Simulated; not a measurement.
Two isomers of CH8OSSi2: A = `OC([SiH3])([SiH3])S`, B = `C[SiH](S)O[SiH3]`.

Computed with an electronic-structure code on PBE0-D4/def2-TZVP structures; ΔE is electronic, products minus reactants. CCSD(T)/CBS is the MP2 limit (def2-TZVPP, def2-QZVPP) plus CCSD(T) − MP2 in def2-TZVPP, frozen cores. DFT in def2-TZVPP. B3LYP here is the variant with VWN-RPA as its local correlation; programs differ in this. Each species was taken in one conformer, which may not be the lowest.

A:

```xyz
13

O    -0.433   -0.877   -1.430
C     0.141   -0.316   -0.254
Si    0.716    1.467   -0.613
Si   -1.198   -0.350    1.088
S     1.585   -1.225    0.350
H     0.276   -1.040   -2.063
H     1.331    2.098    0.581
H    -0.468    2.248   -1.049
H     1.704    1.406   -1.724
H    -1.447   -1.767    1.463
H    -2.451    0.269    0.584
H    -0.703    0.410    2.263
H     0.948   -2.322    0.804
```

B:

```xyz
13

C     0.438   -0.618    1.951
Si   -0.238    0.601    0.728
S    -2.273    0.035    0.374
O     0.630    0.577   -0.659
Si    0.610   -0.127   -2.140
H     1.497   -0.420    2.131
H    -0.093   -0.547    2.903
H     0.341   -1.640    1.577
H    -0.192    1.995    1.230
H    -2.572    1.147   -0.319
H     0.488   -1.603   -2.020
H    -0.524    0.391   -2.947
H     1.890    0.210   -2.810
```

Question: Which isomer does CCSD(T)/CBS put lower? Give the gap. (An estimate is asked.)

Answer: the program gave: B, by 428.1 kJ/mol.

Question: Give E(B) − E(A) in kJ/mol with HF/def2-TZVPP, B3LYP-D4, B3LYP, B2PLYP, PBE-D4, ωB97M-V, CCSD(T)/def2-TZVPP. (Estimate.)

Answer: The calculation gave: HF/def2-TZVPP -469.6, B3LYP-D4 -423.4, B3LYP -429.6, B2PLYP -433.6, PBE-D4 -392.5, ωB97M-V -423.9, CCSD(T)/def2-TZVPP -424.7. None reverses the order clearly.

Largest T1 diagnostic: 0.013.

In def2-TZVPP, CCSD(T) changes the Hartree–Fock value by +44.9 kJ/mol (the triples alone add +8.8 kJ/mol) and MP2 changes it by +34.1 kJ/mol. The D4 term adds +6.3 kJ/mol with B3LYP and +2.8 kJ/mol with PBE0; it sums over pairs of atoms, weighted by their polarisabilities, and B3LYP, whose exchange is more repulsive, gets the larger term.

Wall-clock times of runs on species here (13 atoms): PBE-D4/def2-TZVPP single point (2 runs), 3.7 to 4.2 s each; PBE0-D4/def2-TZVPP single point (2 runs), 4.8 to 6.5 s each; B3LYP-D4/def2-TZVPP single point (2 runs), 7.5 to 10 s each; MP2/def2-QZVPP single point (2 runs), 38 to 42 s each; PBE0-D4/def2-TZVP relaxation (2 runs), 48 s to 6.5 min each; CCSD(T)/def2-TZVPP single point (2 runs), 6.6 to 14 min each. They ran on 4 threads of Arm Neoverse V1. The hosts were shared with other jobs. The program was a development build.
